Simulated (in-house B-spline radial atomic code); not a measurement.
**Fr⁵⁺: [Xe] 4f14 (5d3/2)3 (5d5/2)6 6s2 6p3 (with a hole in an inner shell)**

Computed with a B-spline radial code for spherical atoms: Dirac-Hartree-Fock, average of the jj configuration, Fermi nucleus of rms radius 5.6951 fm.

Screening seen three ways: the hydrogenic charge with the same mean radius, Z_r = [3n² - l(l+1)]/(2<r>), the one with the same energy, Z_e = n√(-2ε), and Slater's rules. Values are occupation-weighted means over j. An effective charge above Z reflects the relativistic contraction of the inner shells.

| shell | electrons | ε (eV) | <r> (bohr) | Z_r | Z_e | Slater |
| --- | --- | --- | --- | --- | --- | --- |
| 1s | 2 | -101900 | 0.0148 | 101.34 | 86.54 | 86.70 |
| 2s | 2 | -18852 | 0.06146 | 97.63 | 74.45 | 82.85 |
| 2p | 6 | -16175 | 0.05652 | 88.46 | 68.96 | 82.85 |
| 3s | 2 | -4775.3 | 0.1596 | 84.57 | 56.20 | 75.75 |
| 3p | 6 | -3997.8 | 0.162 | 77.14 | 51.42 | 75.75 |
| 3d | 10 | -3161.1 | 0.1485 | 70.70 | 45.73 | 65.85 |
| 4s | 2 | -1245.3 | 0.3497 | 68.63 | 38.27 | 59.25 |
| 4p | 6 | -983.26 | 0.3721 | 61.81 | 34.00 | 59.25 |
| 4d | 10 | -667.98 | 0.3903 | 53.81 | 28.03 | 47.85 |
| 4f | 14 | -337.09 | 0.3961 | 45.44 | 19.91 | 36.45 |
| 5s | 2 | -310.69 | 0.7525 | 49.83 | 23.89 | 29.35 |
| 5p | 6 | -228.64 | 0.8412 | 43.39 | 20.50 | 29.35 |
| 5d | 9 | -127.38 | 1.01 | 34.14 | 15.30 | 16.20 |
| 6s | 2 | -86.761 | 1.651 | 32.70 | 15.15 | 11.15 |
| 6p | 3 | -65.928 | 1.919 | 27.61 | 13.21 | 11.15 |

The least bound orbital is 6p3/2 at -63.67 eV, and it is also the most diffuse (<r> = 1.972 bohr). The part-filled 5d shell lies below the filled 6s shell in orbital energy.

For the 1s electron the small component carries 11.2 % of the norm, the zero-frequency Breit interaction raises the level by 420.6 eV, self-energy by 280.1 eV, and vacuum polarisation lowers it by 64.53 eV.

The run behind this took 1.6 s on one thread (processor not recorded).
